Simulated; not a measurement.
All-electron atom: Ac2+ in [Rn] 7s1.

Calculated with a radial shooting solver on a logarithmic mesh with Libxc functionals: scalar-relativistic Kohn-Sham, r2SCAN, spin-polarised, spherical densities, finite nucleus; open shells are filled with parallel spins first (spin-orbit coupling, left out, can overturn this in heavy ions); meta-GGA in the generalised Kohn-Sham scheme; Fermi nuclear charge, rms radius 5.6697 fm.

Energy parts (eV):
total: -699167.63
kinetic: 810799.49
electron-nucleus: -1758776.39
Hartree: 260913.35
exchange-correlation: -12104.08

Orbitals (lengths in bohr, moments of r in powers of bohr; r(max) is where P^2 peaks; r(90%) holds 90 % of the orbital's charge):
| orbital | occ. | eigenvalue (eV) | r(max) | r(90%) | <r> | <r^4> |
|---|---|---|---|---|---|---|
| 1s up | 1 | -107128.0 | 0.008616 | 0.0265 | 0.01433 | 2.336e-07 |
| 1s down | 1 | -107128.0 | 0.008616 | 0.0265 | 0.01433 | 2.336e-07 |
| 2s up | 1 | -19824.04 | 0.05078 | 0.0939 | 0.06020 | 0.00003249 |
| 2s down | 1 | -19824.04 | 0.05078 | 0.0939 | 0.06020 | 0.00003249 |
| 2p up | 3 | -16655.31 | 0.04302 | 0.0909 | 0.05562 | 0.00002868 |
| 2p down | 3 | -16655.31 | 0.04302 | 0.0909 | 0.05562 | 0.00002868 |
| 3s up | 1 | -4968.396 | 0.1434 | 0.228 | 0.1552 | 0.001147 |
| 3s down | 1 | -4968.390 | 0.1434 | 0.228 | 0.1552 | 0.001147 |
| 3p up | 3 | -4077.538 | 0.1454 | 0.237 | 0.1587 | 0.001339 |
| 3p down | 3 | -4077.532 | 0.1454 | 0.237 | 0.1587 | 0.001339 |
| 3d up | 5 | -3261.209 | 0.1188 | 0.223 | 0.1443 | 0.001034 |
| 3d down | 5 | -3261.203 | 0.1188 | 0.223 | 0.1443 | 0.001034 |
| 4s up | 1 | -1253.571 | 0.3203 | 0.483 | 0.3376 | 0.02367 |
| 4s down | 1 | -1253.556 | 0.3203 | 0.483 | 0.3376 | 0.02366 |
| 4p up | 3 | -961.0628 | 0.3406 | 0.523 | 0.3621 | 0.03239 |
| 4p down | 3 | -961.0463 | 0.3406 | 0.523 | 0.3621 | 0.03239 |
| 4d up | 5 | -650.9938 | 0.3444 | 0.558 | 0.3772 | 0.04152 |
| 4d down | 5 | -650.9753 | 0.3444 | 0.558 | 0.3772 | 0.04152 |
| 4f up | 7 | -317.9800 | 0.3027 | 0.590 | 0.3789 | 0.05199 |
| 4f down | 7 | -317.9622 | 0.3027 | 0.590 | 0.3789 | 0.05198 |
| 5s up | 1 | -280.9958 | 0.6750 | 1.01 | 0.7161 | 0.4621 |
| 5s down | 1 | -280.9708 | 0.6750 | 1.01 | 0.7160 | 0.4619 |
| 5p up | 3 | -192.8701 | 0.7484 | 1.15 | 0.8054 | 0.7620 |
| 5p down | 3 | -192.8385 | 0.7484 | 1.15 | 0.8052 | 0.7612 |
| 5d up | 5 | -95.8802 | 0.8559 | 1.41 | 0.9608 | 1.695 |
| 5d down | 5 | -95.8142 | 0.8557 | 1.40 | 0.9605 | 1.694 |
| 6s up | 1 | -55.5240 | 1.466 | 2.28 | 1.602 | 11.79 |
| 6s down | 1 | -55.4589 | 1.468 | 2.28 | 1.603 | 11.80 |
| 6p up | 3 | -34.4291 | 1.741 | 2.81 | 1.951 | 27.23 |
| 6p down | 3 | -34.3306 | 1.741 | 2.77 | 1.934 | 25.48 |
| 7s up | 1 | -15.0468 | 3.451 | 5.23 | 3.720 | 327.2 |

The highest occupied level is 7s up at -15.047 eV. Summed over all electrons, <r^2> = 68.12 bohr^2, which gives a Langevin (diamagnetic) susceptibility term of -53.9 x 10^-6 cm^3/mol. For comparison, the ionisation energy in NIST's Atomic Spectra Database is 17.44 eV (semi-empirical). In exact Kohn-Sham theory the highest level is minus the ionisation energy, but local and semilocal functionals leave it too shallow, through self-interaction and a potential that decays too fast; potentials with the right tail come closer. The spin density at the nucleus is 175.4 e/bohr^3 (1s 0.8, 2s 0.3, 3s 0.2, 4s 0.0, 5s 0.4, 6s 4.8, 7s 169.0).

The calculation behind this took 0.35 s on one thread (processor not recorded).
